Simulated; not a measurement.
Po I, 84 electrons, occupied as [Hg] 6p(up 2, down 2) (spins set by hand, not the high-spin state).

All-electron calculation, scalar-relativistic Kohn-Sham, PBE, spin-polarised, spherical densities, finite nucleus; Fermi nuclear charge, rms radius 5.5628 fm. Program: a radial shooting solver on a logarithmic mesh with Libxc functionals.

Energy parts (hartree):
total: -22185.4421
kinetic: 25234.2985
electron-nucleus: -55505.2306
Hartree: 8488.1882
exchange-correlation: -402.6983

Orbitals (lengths in bohr, moments of r in powers of bohr; r(max) is where P^2 peaks; r(90%) holds 90 % of the orbital's charge):
orbital,occ.,eigenvalue (hartree),<r>,<1/r>,r(max),r(90%)
1s,2,-3425.425,0.01554,105.2,0.009481,0.0285
2s,2,-618.2894,0.06539,24.73,0.05526,0.102
2p,6,-527.6327,0.05968,21.54,0.04622,0.0974
3s,2,-150.0649,0.1687,9.161,0.1559,0.248
3p,6,-124.2405,0.1711,8.241,0.1565,0.256
3d,10,-98.64420,0.1551,7.718,0.1275,0.240
4s,2,-34.89885,0.3701,3.958,0.3496,0.530
4p,6,-26.43502,0.3954,3.546,0.3697,0.572
4d,10,-16.86652,0.4143,3.193,0.3748,0.616
4f,14,-6.36328,0.4290,2.814,0.3346,0.677
5s,2,-6.31164,0.8095,1.692,0.7532,1.15
5p,6,-3.90279,0.9208,1.454,0.8395,1.32
5d,10,-1.22145,1.175,1.118,0.9973,1.76
6s,2,-0.62075,2.056,0.6261,1.788,3.00
6p,4,-0.20667,2.823,0.4508,2.302,4.26

The highest occupied level is 6p at -5.624 eV. The electron density at the nucleus is 3.488e+06 e/bohr^3 (large components only). Summed over all electrons, <r^2> = 76.48 bohr^2, which gives a Langevin (diamagnetic) susceptibility term of -60.6 x 10^-6 cm^3/mol. The density falls to 0.001 e/bohr^3 at r = 4.73 bohr.

Cost: the run behind this took 0.4 s of wall time on one thread (processor not recorded).
